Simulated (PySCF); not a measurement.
**Two-component Hartree-Fock for Pa⁷⁴⁺ (protactinium, charge +74)**

Start: [Ne] 3s2 3p5; 3p1/2 filled at m_j = +1/2; 3p3/2 filled at m_j = -3/2, -1/2, +1/2, +3/2. Calculated with PySCF 2.14 in an uncontracted even-tempered set (17 s from 28 bohr⁻², ratio 2.4; 15 p from 37 bohr⁻², ratio 2.4; 4 d from 130 bohr⁻², ratio 2.6; 4 f from 190 bohr⁻², ratio 2.6): generalised Hartree-Fock with the X2C-1e Hamiltonian and a Gaussian nucleus; one run each with spin-orbit coupling (SO) screened by Boettger's factors, then bare. This is a chosen level, not necessarily the ground level.

```json
{"spinor shell": "1s1/2", "electrons": "2", "ε, screened SO (eV)": "-119801.7", "ε, bare SO (eV)": "-119798.9", "weight of nominal j (bare SO)": "1.000", "rms radius, bare SO (bohr)": "0.0155"}
{"spinor shell": "2s1/2", "electrons": "2", "ε, screened SO (eV)": "-27576.9", "ε, bare SO (eV)": "-27576.2", "weight of nominal j (bare SO)": "1.000", "rms radius, bare SO (bohr)": "0.0622"}
{"spinor shell": "2p1/2", "electrons": "2", "ε, screened SO (eV)": "-26839.2", "ε, bare SO (eV)": "-26920.4", "weight of nominal j (bare SO)": "1.000", "rms radius, bare SO (bohr)": "0.0520"}
{"spinor shell": "2p3/2", "electrons": "4", "ε, screened SO (eV)": "-23157.5", "ε, bare SO (eV)": "-23137.5", "weight of nominal j (bare SO)": "1.000", "rms radius, bare SO (bohr)": "0.0612"}
{"spinor shell": "3s1/2", "electrons": "2", "ε, screened SO (eV)": "-10906.1", "ε, bare SO (eV)": "-10906.0", "weight of nominal j (bare SO)": "1.000", "rms radius, bare SO (bohr)": "0.151"}
{"spinor shell": "3p1/2", "electrons": "1", "ε, screened SO (eV)": "-10631.1", "ε, bare SO (eV)": "-10652.2", "weight of nominal j (bare SO)": "1.000", "rms radius, bare SO (bohr)": "0.142"}
{"spinor shell": "3p3/2", "electrons": "4", "ε, screened SO (eV)": "-9637.7", "ε, bare SO (eV)": "-9632.3", "weight of nominal j (bare SO)": "1.000", "rms radius, bare SO (bohr)": "0.158"}
```

```tsv
quantity	screened SO	bare SO
E (hartree)	-20428.58785	-20431.70733
M_J	1/2	1/2
⟨J²⟩	0.750	0.750
⟨L²⟩	2.104	2.109
⟨S²⟩	0.853	0.859
```

Each row is a mean over spinors that exchange with the open shell spreads, by up to 30.544 eV (2p1/2).

Breit and QED terms are absent; they matter most for the inner s and p1/2 levels.

Densities and radii are taken from the X2C orbitals without a picture-change correction, which distorts them close to the nucleus.
